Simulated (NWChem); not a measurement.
|  | SMILES | formula | geometry optimised at |
|---|---|---|---|
| A | F/C=C\C#C | C4H3F | PBE-D3(BJ)/def2-SVP |
| B | [CH3][Ga]([Cl])[Cl] | CH3Cl2Ga | B3LYP/6-31G* (spherical d) |
| C | [Cl][TiH]([Cl])[Cl] | TiHCl3 | PBE0/def2-SVP |
| D | BrCl | BrCl | PBE0/def2-SVP |

Q: Rank by dipole moment, lowest first, as NWChem gives it at BHandHLYP/def2-SVP.

A: C (0.02 D), D (0.56 D), A (1.44 D), B (2.91 D)
